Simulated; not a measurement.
A made-up structure of C2H2AlO, doublet:

```
6
angstrom
O 2.1295 -1.1356 0.5442
C 0.8121 -0.6179 0.2332
C -0.4507 -0.1913 -0.0553
Al -2.4648 0.2838 -0.4869
H 2.8578 -0.3363 0.5655
H -2.8839 1.9973 -0.8008
```

It is relaxed with PBE-D4/def2-SVP and then PBE0-D4/def2-TZVP. Atoms count as bonded within 1.22 times the sum of their covalent radii (H–H: 0.88 Å). The end point is not checked to be a true minimum.

**Question.** Does its bonding change? (Judge from chemistry; the calculation decides.)

**Answer.** The calculation gives: No: no bond forms or breaks.

Where it ends: The first stage lowers the energy by 1.56 eV in 6 steps. It ends as C₂H₂AlO ([OH][C][C][AlH]):
O1  (1.901, -1.014, 0.486)
C2  (0.725, -0.551, 0.208)
C3  (-0.402, -0.169, -0.049)
Al4  (-2.201, 0.253, -0.435)
H5  (2.552, -0.301, 0.505)
H6  (-2.577, 1.783, -0.715)
(Å)

Labels in which every atom is bracketed show which atoms are joined, not bond orders.

For scale, one of the runs: PBE0-D4/def2-TZVP relaxation, 142 basis functions, launched by `dft run in.yaml --threads 2 --pin off --events-out ev --progress --plain --max-ram 4352MiB`. Hardware: 2 CPU threads of an Arm Neoverse V2, shared host. Wall time about 28 s.
